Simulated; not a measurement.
Results at the PBE0-D4/def2-TZVP geometry: size of the dipole moment (B3LYP/def2-TZVPP) 1.24 D; size of the dipole moment (PBE/def2-TZVPP) 1.33 D; LUMO energy (B3LYP/def2-TZVPP) -0.51 eV.

Each molecule was computed in one conformer, which needn't be the lowest.

**Question.** Which molecule gave them?
A. `O=C1CC1(F)F`
B. `O=CC1([SiH3])O[SiH2]1`
C. `N#CC(O)S`
D. `O[SiH2]O[SiH]1C=C1`

**Answer.** D. The others give `N#CC(O)S`: 3.31, 3.27, -0.78; `O=CC1([SiH3])O[SiH2]1`: 3.43, 3.21, -1.72; `O=C1CC1(F)F`: 2.46, 2.32, -2.39.

B3LYP here is the variant with VWN-RPA as its local correlation; programs differ in this.

Wall time of a run on species here: PBE0-D4/def2-TZVP vibrational analysis, 2.4 min. It ran on 2 threads of Arm Neoverse V1. Shared host; development build.
